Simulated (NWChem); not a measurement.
Molecule: BH₂OClF₂; SMILES of its parts FB(F)Cl.O

```xyz
7

B      0.2426     0.2309     0.0031
F      0.7096     0.7662     1.1670
F      0.7524     0.7712    -1.1396
Cl    -0.0607    -1.5452    -0.0038
O     -1.3824     0.9699    -0.0286
H     -1.3193     1.6071    -0.7718
H     -1.3963     1.5174     0.7851
```
Atoms are numbered in this order, from 1.

Computed with NWChem. Pople sets run with spherical d functions. All runs use the structure optimised with PBE-D3(BJ)/def2-SVP. Static field.

Q: Taking Hartree-Fock/def2-TZVP as the yardstick, which of these has the fewest basis functions while keeping “isotropic polarisability (bohr³)” within 2 % of it: Hartree-Fock/6-31G*; Hartree-Fock/def2-SVP; Hartree-Fock/6-31+G*; Hartree-Fock/def2-SVPD; Hartree-Fock/aug-cc-pVDZ?

A: none of them.
```
level                     basis functions  isotropic polarisability (bohr³)  relative time (rough)
------------------------  ---------------  --------------------------------  ---------------------
Hartree-Fock/6-31G*                    78                              23.5                      1
Hartree-Fock/def2-SVP                  84                              22.7                      1
Hartree-Fock/6-31+G*                   98                              28.6                      3
Hartree-Fock/def2-SVPD                132                              33.7                      4
Hartree-Fock/aug-cc-pVDZ              137                              33.6                     10
Hartree-Fock/def2-TZVP                173                              30.1                     10
```

The yardstick is one finite set, not the basis-set limit.
